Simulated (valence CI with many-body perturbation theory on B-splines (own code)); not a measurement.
Md LXX in brief

Calculated by valence CI with perturbative core correlation (CI+MBPT): four valence electrons over a frozen Dirac-Fock core [Ar] 3d10, radial functions for each j: 11 s, 11 p, 10 d, 8 f, 5 g, 2 h, with the one-electron correlation potential Σ1, the two-electron term Σ2, the three-electron term Σ3, Breit, model QED; selected CI, second order for the rest, scaled by the run's own slope (own B-spline code, finite nucleus).

No measured spectrum was set against this ion. As an estimate, large intervals hold to a few tenths of a per cent, small ones and those within an open d or f shell to about a per cent. Among the levels kept, up to 610 cm⁻¹ of a level comes from second order outside the variational space, and about a tenth of that is noise between levels of different J, which matters for small intervals.

Levels are named by their leading jj configuration (3d3/2^4 stands for four electrons in 3d with j = 3/2), which in mixed levels can hold well under half, so a name can repeat and another be missing.

Rates and lifetimes use the calculated energies. Strong lines usually hold to 10 to 20 %, long lifetimes can be off by a factor of two.

(1) What is the ground level?

(2) What is the ionisation energy?

(3) Name the longest-lived excited levels whose lifetime is computed, and their main decay.

(4) Where does the other parity begin?

(5) How well does LS coupling describe the low levels?

Answers

(1) (4s^2 4p1/2^2) J=0, composition 68 % 4s²4p² ³P + 32 % 4s²4p² ¹S.

(2) 5585.3 eV; NIST lists 5580 ± 50 eV (theoretical).

(3) (4s^2 4p1/2 4p3/2) J=2 at 522.8 eV lives 8.31 ns, mostly by E2 to (4s^2 4p1/2^2) J=0; (4s^2 4p1/2 4p3/2) J=1 at 516.5 eV lives 1.26 ns, mostly by M1 to (4s^2 4p1/2^2) J=0.

(4) At (4s 4p1/2^2 4p3/2) J=2, 692.3 eV.

(5) Among the lowest 20 levels the leading LS term, summed over configurations, holds 54 % on average. For single configurations the figures are 53 % in LS and 99 % in jj coupling. Terms mix most in the J = 2 level at 1072.2 eV, where the leading one holds 26 %.

Cost: the run behind this took 69 s of wall time on one thread of AMD EPYC 9R45 (Zen 5). The host was shared with other jobs.
